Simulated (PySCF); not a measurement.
Identify the unknown among the candidates.

All candidates are C5H14GaN.

* Dipole: 4.07 D [CAM-B3LYP/def2-SVPD]
* UV, strongest line: among the 10 lowest singlet transitions: S4 at 7.15 eV (173 nm, f = 0.104) [TDDFT CAM-B3LYP/def2-SVPD]
* Polarisability: 98.3 au [CAM-B3LYP/def2-SVPD]
* Rotational structure: rotational constants A, B, C: 2.242, 1.698, 1.244 GHz [PBE0-D3(BJ)/def2-SVP]
* UV, first state: lowest singlet excitation: 6.38 eV (194 nm, f = 0.022) [TDDFT CAM-B3LYP/def2-SVPD]
* Triplet: lowest triplet excitation (Tamm–Dancoff): 6.03 eV [TDA CAM-B3LYP/def2-SVPD]
* 1H NMR: chemical shifts (computed TMS as zero) by class: 4.45 (2 H), 2.29 (6 H), 2.13 (2 H), 1.81 (2 H), 0.55 (2 H) ppm [GIAO PBE0/pcSseg-1]
* 13C NMR: chemical shifts (computed TMS as zero) by class: 64.8 (1 C), 48.0 (2 C), 28.2 (1 C), 7.1 (1 C) ppm [GIAO PBE0/pcSseg-1]
* Valence photoelectron: vertical ionisation energy: 8.79 eV [ΔSCF CAM-B3LYP/def2-SVPD]

Gas-phase values; electronic properties from PySCF, density fitting. Levels stand in brackets. One conformer (not necessarily the lowest) at the PBE0-D3(BJ)/def2-SVP geometry, without solvent, vibrations or thermal averaging. Relativistic effects, spin–orbit coupling among them, are left out although an element past zinc is present. Each NMR value is the plain mean over a class of atoms that symmetry, rotation or inversion makes alike.

Question: Which candidate is it?
A. `C=CC[N+](C)(C)[GaH3-]`
B. `C[N+](C)([GaH3-])C1CC1`
C. `C[N+]1(C)CC[CH2][GaH2-]1`
D. `CC/C=[C](\C)[GaH2-][NH3+]`
E. `C=CC[C@@H](C)[GaH2-][NH3+]`

Answer: C. It is `C[N+]1(C)CC[CH2][GaH2-]1`. Numbering: `[CH3:1][N+:2]1([CH3:3])[CH2:4][CH2:5][CH2:6][GaH2-:7]1`. 5 carbons fall into 4 classes; from least to most shielded: ring sp3 carbon bound to nitrogen [C4] (64.8 ppm), N-methyl carbon [C1/C3] (48.0 ppm, 2 C, up to 4.3 ppm apart in this geometry), ring CH2 carbon [C5] (28.2 ppm), ring CH2 carbon [C6] (7.1 ppm). Hydrogen classes from least to most shielded: 2 H on a gallium bonded to C, N and 2 H, Ga7 (4.45 ppm), 6 H on 2 N-methyl carbons, C1/C3 (2.29 ppm, a mean of values up to 1.3 ppm apart in this geometry), 2 H on an sp3 carbon bound to nitrogen, C4 (2.13 ppm), 2 H on a ring CH2 carbon, C5 (1.81 ppm), 2 H on a ring CH2 carbon, C6 (0.55 ppm). The first electron is taken from the HOMO, whose largest Löwdin shares are 0.39 on a ring CH2 carbon, 0.23 on the gallium bonded to C, N and 2 H, 0.09 on a ring CH2 carbon and 0.06 on a hydrogen on gallium. The optimised geometry has point group C1 and is an asymmetric top. NMR values of atoms bound to Ga lack the spin–orbit term that these neighbours bring.

The others, at the same levels:
- `C=CC[C@@H](C)[GaH2-][NH3+]` fails: its computed lowest singlet excitation is 5.49 eV (226 nm, f = 0.008) (against 6.38 eV), vertical ionisation energy is 8.37 eV (against 8.79 eV) and lowest triplet excitation (Tamm–Dancoff) is 4.35 eV (against 6.03 eV).
- `C=CC[N+](C)(C)[GaH3-]` fails: its computed lowest singlet excitation is 6.76 eV (184 nm, f = 0.007) (against 6.38 eV), lowest triplet excitation (Tamm–Dancoff) is 4.33 eV (against 6.03 eV) and strongest line among the 10 lowest singlet transitions is S6 at 7.41 eV (167 nm, f = 0.475) (against S4 at 7.15 eV).
- `C[N+](C)([GaH3-])C1CC1` fails: its computed lowest singlet excitation is 6.97 eV (178 nm, f = 0.001) (against 6.38 eV), vertical ionisation energy is 9.74 eV (against 8.79 eV) and lowest triplet excitation (Tamm–Dancoff) is 6.52 eV (against 6.03 eV).
- `CC/C=[C](\C)[GaH2-][NH3+]` fails: its computed lowest singlet excitation is 5.65 eV (219 nm, f = 0.042) (against 6.38 eV), vertical ionisation energy is 8.34 eV (against 8.79 eV) and lowest triplet excitation (Tamm–Dancoff) is 3.94 eV (against 6.03 eV).

Each candidate is one conformer, not necessarily the lowest. Dipoles, sizes and rotational constants follow the conformer. The torsions of the flexible species, by atom-mapped SMILES:
- `[CH2:1]=[CH:2][CH2:3][C@@H:4]([CH3:5])[GaH2-:6][NH3+:7]`: C1–C2–C3–C4 -112°, C2–C3–C4–C5 -72°, C3–C4–Ga6–N7 159°
- `[CH2:1]=[CH:2][CH2:3][N+:4]([CH3:5])([CH3:6])[GaH3-:7]`: C1–C2–C3–N4 113°, C2–C3–N4–C5 -63°
- `[CH3:1][N+:2]([CH3:3])([GaH3-:4])[CH:5]1[CH2:6][CH2:7]1`: C1–N2–C5–C6 83°
- `[CH3:1][CH2:2]/[CH:3]=[C:4](\[CH3:5])[GaH2-:6][NH3+:7]`: C1–C2–C3–C4 -174°, C3–C4–Ga6–N7 100°

The conformers of `C[N+]1(C)CC[CH2][GaH2-]1` aren't listed.

Wall times with 21 atoms in the input: PBE0/pcSseg-1 NMR shielding, 2.1 min; PBE0-D3(BJ)/def2-SVP geometry optimisation, 4.6 min; TDDFT CAM-B3LYP/def2-SVPD (5 runs), 14 to 24 min each. They ran on one thread of various AMD EPYC, Arm Neoverse and Intel Xeon processors (where recorded). The times give a sense of scale, and aren't a controlled comparison. Some hosts were shared with other jobs, which can slow a run.
